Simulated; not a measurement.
Relaxation of C2H9FSi2 (intended: SMILES C[Si@H]([SiH3])CF; torsions set: Si3-Si2-C4-F5 = 0 deg, H6-C1-Si2-Si3 = -60 deg, C1-Si2-Si3-H10 = -120 deg). Method: PBE0/def2-TZVP, restricted.

Input:
```yaml
crystal:
  periodic: [false, false, false]
  atoms:
    - { symbol: C, position_ang: [-0.22, 1.4203, -1.1503] }
    - { symbol: Si, position_ang: [0.5458, 0.0109, -0.1959] }
    - { symbol: Si, position_ang: [-0.7706, -1.7852, -0.3497] }
    - { symbol: C, position_ang: [0.7248, 0.4928, 1.5986] }
    - { symbol: F, position_ang: [-0.0009, -0.3805, 2.3856] }
    - { symbol: H, position_ang: [-0.3286, 1.1294, -2.2153] }
    - { symbol: H, position_ang: [0.4326, 2.3143, -1.0756] }
    - { symbol: H, position_ang: [-1.2181, 1.6543, -0.7268] }
    - { symbol: H, position_ang: [1.8688, -0.3009, -0.756] }
    - { symbol: H, position_ang: [-1.2014, -2.1864, 0.9975] }
    - { symbol: H, position_ang: [-0.0228, -2.8853, -0.9762] }
    - { symbol: H, position_ang: [-1.9482, -1.4578, -1.1668] }
    - { symbol: H, position_ang: [1.7949, 0.4498, 1.8878] }
    - { symbol: H, position_ang: [0.3437, 1.5245, 1.7432] }
basis:
  gaussian: { orbitals: def2-TZVP }
hamiltonian:
  xc: pbe0
magnetization:
  spin_polarized: false
relax:
  f_tol: 0.004
  max_steps: 150
  escape_saddle: false
```

Output:

```
[...]
relax step  28: F+E_penalty+E_count = -20682.95299218 eV  Δ(F+E_penalty+E_count) = +4.051e-1 eV  max|allowed force component| = 2.071e0 eV/Å  Δτ_max = 0.2000 Å  (29 SCF iters, rejected (line search))
these checks for a lower state are left out or cut short: starts, cluster_reference, orbital_swaps, neighbouring_geometries, increment
integrals: 0.16 GiB planned
1448 factors; their error is unknown
mean field: 1.38 GiB planned
mean field -20683.36783627 eV, -760.0997482926 hartree, gradient 1.7e-5 eV, S^2 0.000000; 0 other end points of the search recorded, 0 dependent functions left out
the calculation of the forces begins
reference -20683.36787358 eV, -760.0997496638 hartree; 29, 29 occupied and 192, 192 virtual orbitals, 1448 factors
relax step  29: F+E_penalty+E_count = -20683.36783627 eV  Δ(F+E_penalty+E_count) = -9.704e-3 eV  max|allowed force component| = 2.172e-2 eV/Å  Δτ_max = 0.0966 Å  (29 SCF iters, accepted)
these checks for a lower state are left out or cut short: starts, cluster_reference, orbital_swaps, neighbouring_geometries, increment
integrals: 0.16 GiB planned
1448 factors; their error is unknown
mean field: 1.38 GiB planned
mean field -20683.36952995 eV, -760.0998105343 hartree, gradient 1.7e-5 eV, S^2 0.000000; 0 other end points of the search recorded, 0 dependent functions left out
the calculation of the forces begins
reference -20683.36956732 eV, -760.0998119075 hartree; 29, 29 occupied and 192, 192 virtual orbitals, 1448 factors
relax step  30: F+E_penalty+E_count = -20683.36952995 eV  Δ(F+E_penalty+E_count) = -1.694e-3 eV  max|allowed force component| = 9.556e-2 eV/Å  Δτ_max = 0.0976 Å  (29 SCF iters, accepted)
these checks for a lower state are left out or cut short: starts, cluster_reference, orbital_swaps, neighbouring_geometries, increment
integrals: 0.16 GiB planned
1448 factors; their error is unknown
mean field: 1.38 GiB planned
mean field evaluation 224: about -20683.3705 eV, gradient 3.4e-1 eV
mean field -20683.37063549 eV, -760.0998511621 hartree, gradient 1.7e-5 eV, S^2 0.000000; 0 other end points of the search recorded, 0 dependent functions left out
the calculation of the forces begins
reference -20683.37067285 eV, -760.0998525351 hartree; 29, 29 occupied and 192, 192 virtual orbitals, 1448 factors
relax step  31: F+E_penalty+E_count = -20683.37063549 eV  Δ(F+E_penalty+E_count) = -1.106e-3 eV  max|allowed force component| = 7.310e-2 eV/Å  Δτ_max = 0.0343 Å  (31 SCF iters, accepted)
these checks for a lower state are left out or cut short: starts, cluster_reference, orbital_swaps, neighbouring_geometries, increment
integrals: 0.16 GiB planned
1448 factors; their error is unknown
mean field: 1.38 GiB planned
mean field -20683.37215967 eV, -760.0999071747 hartree, gradient 1.7e-5 eV, S^2 0.000000; 0 other end points of the search recorded, 0 dependent functions left out
the calculation of the forces begins
reference -20683.37219699 eV, -760.0999085462 hartree; 29, 29 occupied and 192, 192 virtual orbitals, 1448 factors
relax step  32: F+E_penalty+E_count = -20683.37215967 eV  Δ(F+E_penalty+E_count) = -1.524e-3 eV  max|allowed force component| = 3.878e-2 eV/Å  Δτ_max = 0.0681 Å  (30 SCF iters, accepted)
these checks for a lower state are left out or cut short: starts, cluster_reference, orbital_swaps, neighbouring_geometries, increment
integrals: 0.16 GiB planned
1448 factors; their error is unknown
mean field: 1.38 GiB planned
mean field -20683.37290496 eV, -760.0999345635 hartree, gradient 1.7e-5 eV, S^2 0.000000; 0 other end points of the search recorded, 0 dependent functions left out
the calculation of the forces begins
reference -20683.37294225 eV, -760.0999359341 hartree; 29, 29 occupied and 192, 192 virtual orbitals, 1448 factors
relax step  33: F+E_penalty+E_count = -20683.37290496 eV  Δ(F+E_penalty+E_count) = -7.453e-4 eV  max|allowed force component| = 4.555e-2 eV/Å  Δτ_max = 0.0916 Å  (29 SCF iters, accepted)
these checks for a lower state are left out or cut short: starts, cluster_reference, orbital_swaps, neighbouring_geometries, increment
integrals: 0.16 GiB planned
1448 factors; their error is unknown
mean field: 1.38 GiB planned
mean field -20683.37289565 eV, -760.0999342213 hartree, gradient 1.7e-5 eV, S^2 0.000000; 0 other end points of the search recorded, 0 dependent functions left out
the calculation of the forces begins
reference -20683.37293295 eV, -760.0999355922 hartree; 29, 29 occupied and 192, 192 virtual orbitals, 1448 factors
relax step  34: F+E_penalty+E_count = -20683.37289565 eV  Δ(F+E_penalty+E_count) = +9.311e-6 eV  max|allowed force component| = 5.864e-2 eV/Å  Δτ_max = 0.0278 Å  (31 SCF iters, rejected (line search))
these checks for a lower state are left out or cut short: starts, cluster_reference, orbital_swaps, neighbouring_geometries, increment
integrals: 0.16 GiB planned
1448 factors; their error is unknown
mean field: 1.38 GiB planned
mean field evaluation 256: about -20683.3732 eV, gradient 1.7e-5 eV
mean field -20683.37316735 eV, -760.0999442061 hartree, gradient 1.7e-5 eV, S^2 0.000000; 0 other end points of the search recorded, 0 dependent functions left out
the calculation of the forces begins
reference -20683.37320464 eV, -760.0999455767 hartree; 29, 29 occupied and 192, 192 virtual orbitals, 1448 factors
relax step  35: F+E_penalty+E_count = -20683.37316735 eV  Δ(F+E_penalty+E_count) = -2.624e-4 eV  max|allowed force component| = 1.866e-2 eV/Å  Δτ_max = 0.0135 Å  (31 SCF iters, accepted)
these checks for a lower state are left out or cut short: starts, cluster_reference, orbital_swaps, neighbouring_geometries, increment
integrals: 0.16 GiB planned
1448 factors; their error is unknown
mean field: 1.38 GiB planned
mean field -20683.37323380 eV, -760.0999466482 hartree, gradient 1.7e-5 eV, S^2 0.000000; 0 other end points of the search recorded, 0 dependent functions left out
the calculation of the forces begins
reference -20683.37327110 eV, -760.0999480188 hartree; 29, 29 occupied and 192, 192 virtual orbitals, 1448 factors
relax step  36: F+E_penalty+E_count = -20683.37323380 eV  Δ(F+E_penalty+E_count) = -6.645e-5 eV  max|allowed force component| = 6.996e-3 eV/Å  Δτ_max = 0.0167 Å  (31 SCF iters, accepted)
these checks for a lower state are left out or cut short: starts, cluster_reference, orbital_swaps, neighbouring_geometries, increment
integrals: 0.16 GiB planned
1448 factors; their error is unknown
mean field: 1.38 GiB planned
mean field -20683.37325086 eV, -760.0999472752 hartree, gradient 1.7e-5 eV, S^2 0.000000; 0 other end points of the search recorded, 0 dependent functions left out
the calculation of the forces begins
reference -20683.37328816 eV, -760.0999486459 hartree; 29, 29 occupied and 192, 192 virtual orbitals, 1448 factors
relax step  37: F+E_penalty+E_count = -20683.37325086 eV  Δ(F+E_penalty+E_count) = -1.706e-5 eV  max|allowed force component| = 2.536e-3 eV/Å  Δτ_max = 0.0134 Å  (31 SCF iters, accepted)
integrals: 0.16 GiB planned
1448 factors; their error is unknown
mean field: 1.38 GiB planned
mean field evaluation 288: about -20683.3733 eV, gradient 1.3e-4 eV
mean field -20683.37325086 eV, -760.0999472752 hartree, gradient 4.4e-5 eV, S^2 0.000000; 1 other end points of the search recorded, 0 dependent functions left out
the calculation of the forces begins
reference -20683.37328816 eV, -760.0999486459 hartree; 29, 29 occupied and 192, 192 virtual orbitals, 1448 factors
Total energy: -20683.37328816 eV, -760.0999486459 hartree
Atom 0 at    -0.166366     1.413983    -1.232165 Å, force    -0.000307     0.000570     0.000471 eV/Å
Atom 1 at     0.544909     0.049817    -0.161858 Å, force    -0.000435     0.000731    -0.000139 eV/Å
Atom 2 at    -0.671902    -1.945676    -0.359527 Å, force    -0.001631    -0.002415     0.002536 eV/Å
Atom 3 at     0.587243     0.598363     1.659665 Å, force    -0.000180    -0.001731     0.001959 eV/Å
Atom 4 at    -0.707672     0.803015     2.134882 Å, force     0.002365     0.000903    -0.000969 eV/Å
Atom 5 at    -0.208722     1.110881    -2.280574 Å, force    -0.000204     0.000871    -0.000150 eV/Å
Atom 6 at     0.444557     2.317562    -1.164176 Å, force    -0.000003    -0.000124    -0.000686 eV/Å
Atom 7 at    -1.179725     1.662137    -0.908584 Å, force     0.000024    -0.000510    -0.000031 eV/Å
Atom 8 at     1.967537    -0.214229    -0.534023 Å, force     0.000591    -0.000767    -0.000308 eV/Å
Atom 9 at    -0.127473    -2.981233     0.561501 Å, force     0.000187    -0.000108     0.000402 eV/Å
Atom 10 at    -0.581014    -2.466899    -1.751906 Å, force     0.001697     0.001666    -0.001374 eV/Å
Atom 11 at    -2.108708    -1.733025    -0.036896 Å, force     0.000728     0.000942     0.000228 eV/Å
Atom 12 at     1.067840    -0.152157     2.295883 Å, force    -0.001350     0.000629    -0.001303 eV/Å
Atom 13 at     1.139496     1.537662     1.777876 Å, force    -0.001482    -0.000657    -0.000635 eV/Å
Dipole moment:     0.261447     0.127508    -0.161062 e Å
```

Vibrations at the relaxed geometry, end of the output:

```
Atom 6 at     0.444557     2.317562    -1.164176 Å, force    -0.000011    -0.000106    -0.000711 eV/Å
Atom 7 at    -1.179725     1.662136    -0.908584 Å, force    -0.000011    -0.000534    -0.000083 eV/Å
Atom 8 at     1.967537    -0.214229    -0.534023 Å, force     0.000595    -0.000737    -0.000303 eV/Å
Atom 9 at    -0.127473    -2.981233     0.561501 Å, force     0.000214    -0.000089     0.000377 eV/Å
Atom 10 at    -0.581014    -2.466899    -1.751905 Å, force     0.001711     0.001687    -0.001390 eV/Å
Atom 11 at    -2.108709    -1.733025    -0.036896 Å, force     0.000723     0.000973     0.000241 eV/Å
Atom 12 at     1.067840    -0.152158     2.295883 Å, force    -0.001307     0.000638    -0.001259 eV/Å
Atom 13 at     1.139495     1.537662     1.777876 Å, force    -0.001500    -0.000681    -0.000646 eV/Å
Dipole moment:     0.261449     0.127508    -0.161057 e Å
Vibrations: 55.86 88.36 106.98 141.78 149.86 189.97 314.83 409.77 483.34 503.82 612.14 663.20 698.60 735.44 796.31 836.21 879.70 903.22 936.88 940.63 1051.48 1242.63 1275.11 1309.10 1448.97 1451.47 1463.73 2184.09 2209.74 2217.48 2224.66 3037.65 3051.92 3091.69 3136.09 3141.52 cm⁻¹, zero-point energy 2.726675 eV
```

Outcome: the intended bonds are there; minimum. On the way the run lingered on a plateau 12.14 kJ/mol above its end. Bonds are judged by distance (1.2 times the sum of covalent radii, 1.32 for bridging hydrogen, 1.5 where pieces are held stiffly; atoms across a flat four-ring of two O, N, S or halogen bridges, and doubly bridged s-block atoms, are not joined).
